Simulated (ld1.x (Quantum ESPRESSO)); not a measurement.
# cobalt PAW: all-electron and pseudo phase curves

ld1.x (Quantum ESPRESSO) 7.5 input, shortened:

```
&input
   title='Co', zed=27., rel=2, dft='PBE', iswitch=3,
   config='[Ar] 3d7 4s2 4p0', rel_dist='average'
 /
 &inputp
   pseudotype=3, lpaw=.true., tm=.true., lloc=-1, rcloc=3.75,
   nlcc=.true.,
   which_augfun='PSQ', rmatch_augfun_nc=.true.
 /
6
4S  1  0   2.00   0.00  2.15  2.55  0.0
4S  1  0   0.00   0.80  2.15  2.55  0.0
4P  2  1   0.00   0.00  2.90  3.90  0.0
4P  2  1   0.00   2.50  2.90  3.90  0.0
3D  3  2   7.00   0.00  1.30  1.65  0.0
3D  3  2   0.00   4.35  1.30  1.65  0.0
 &test
   configts(1)='3d7 4s2 4p0'
 /
```

Open shells are filled in proportion to 2j + 1 (rel_dist='average').

The phase is arctan(r·u′/u) with u = r·R(r), unwrapped; energies in Ry, scanned from -3 to 5 Ry. A pole is an energy at which the radial function vanishes at the test radius. The pseudo phase is shifted by a multiple of π to meet the all-electron one at the reference energy, and phase errors are pseudo minus all-electron; the curves can meet again beyond the range given. Levels narrower than the energy grid can be missing from the lists of poles.

```
channel  radius (bohr)  reference energy (Ry)  poles, all-electron      poles, pseudo  unbroken range about the reference energy with phases within 0.05 rad  phase error 1 Ry above the reference energy (rad)
      s           4.25                  -0.40          -0.21, 2.23        -0.21, 2.23                                                              below 3.8                                             +0.000
   p1/2           4.25                  -0.10           0.32, 2.81         0.30, 2.81                                                              below 1.0                                             -0.032
   p3/2           4.25                  -0.09           0.33, 2.84         0.32, 2.83                                                              below 1.1                                             -0.026
   d5/2           4.25                  -0.60    -0.58, 1.26, 3.96  -0.58, 1.35, 3.96                                                              below 0.2                                             +0.162
```

The ghost test of this file was not conclusive.

Phases in the p1/2 channel:

```
E (Ry)  all-electron  pseudo
 -3.00         1.431   1.431
 -2.52         1.417   1.417
 -2.04         1.399   1.398
 -1.56         1.370   1.369
 -1.08         1.320   1.318
 -0.60         1.190   1.187
 -0.12        -0.327  -0.328
  0.36        -1.597  -1.605
  0.84        -1.829  -1.855
  1.32        -2.764  -2.995
  1.80        -4.418  -4.434
  2.28        -4.623  -4.624
  2.76        -4.705  -4.706
  3.24        -4.766  -4.774
  3.72        -4.840  -4.890
  4.20        -5.015  -6.114
  4.68        -6.638  -7.680
```

The run behind this needed 1.9 s (wall time) on one thread (processor not recorded).
